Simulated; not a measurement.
Species: Rn V. Configuration: [Hg] 6p2. Calculated with a radial shooting solver on a logarithmic mesh with Libxc functionals: scalar-relativistic Kohn-Sham, exchange-only LDA, spin-polarised, spherical densities, point nucleus; open shells are filled with parallel spins first (spin-orbit coupling, left out, can overturn this in heavy ions).

Normalised radial functions P(r) = r R(r), r in bohr:

```
   r/bohr * 5d down (the largest magnitude, 1.11, reaches the edge; | marks zero)
 0.002568                             *
 0.003453                             *
 0.004642                             *
 0.006241                             *
 0.008391                             *
  0.01128                             *
  0.01517                             *
  0.02039                             |*
  0.02742                             | *
  0.03686                             |  *
  0.04956                             |     *
  0.06663                             |       *
  0.08958                             |         *
   0.1204                             |       *
   0.1619                             | *
   0.2177                     *       |
   0.2927               *             |
   0.3935                   *         |
   0.5291                             |     *
   0.7113                             |                     *
   0.9564                             |                          *
    1.286                             |                    *
    1.729                             |          *
    2.324                             |   *
    3.125                             |*
    4.201                             *
    5.648                             *
```

5d down: eigenvalue -87.445 eV, 2 radial nodes at r = 0.171, 0.480 bohr, <r> = 1.06 bohr, 90 % of the charge inside 1.57 bohr.

The run behind this took 0.35 s (wall time) on one thread (processor not recorded).
